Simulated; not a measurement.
Species: V3+. Configuration: [Ar] 3d2.

Calculated with a radial shooting solver on a logarithmic mesh with Libxc functionals: scalar-relativistic Kohn-Sham, exchange-only LDA, spin-polarised, spherical densities, finite nucleus; open shells are filled with parallel spins first; Fermi nuclear charge, rms radius 3.6002 fm.

Energy parts (hartree):
| part | energy |
|---|---|
| total | -943.45704 |
| kinetic | 953.00567 |
| electron-nucleus | -2225.86790 |
| Hartree | 369.90271 |
| exchange | -40.49752 |

Orbitals (lengths in bohr, moments of r in powers of bohr; r(max) is where P^2 peaks):
orbital  occ.  eigenvalue (hartree)   r(max)
1s up       1             -197.8171  0.04358
1s down     1             -197.8175  0.04358
2s up       1             -23.30956   0.2563
2s down     1             -23.27415   0.2561
2p up       3             -19.69211   0.2082
2p down     3             -19.66467   0.2080
3s up       1              -3.77646   0.8165
3s down     1              -3.68315   0.8167
3p up       3              -2.81497   0.8381
3p down     3              -2.72283   0.8386
3d up       2              -1.34591   0.8486
3d down     0              -1.25590   0.8522

The highest occupied level is 3d up at -36.624 eV. The density falls to 0.001 e/bohr^3 at r = 2.80 bohr. For comparison, the ionisation energy in NIST's Atomic Spectra Database is 46.709 eV (measured). In exact Kohn-Sham theory the highest level is minus the ionisation energy, but local and semilocal functionals leave it too shallow, through self-interaction and a potential that decays too fast; potentials with the right tail come closer. Spin moment in Bohr magnetons: 2. The electron density at the nucleus is 9880 e/bohr^3 (large components only). Summed over all electrons, <r^2> = 13.28 bohr^2, which gives a Langevin (diamagnetic) susceptibility term of -10.5 x 10^-6 cm^3/mol. The spin density at the nucleus is -0.6562 e/bohr^3 (1s -0.0179, 2s -0.8932, 3s 0.2549).

The run behind this took 0.14 s of wall time on one thread (processor not recorded).
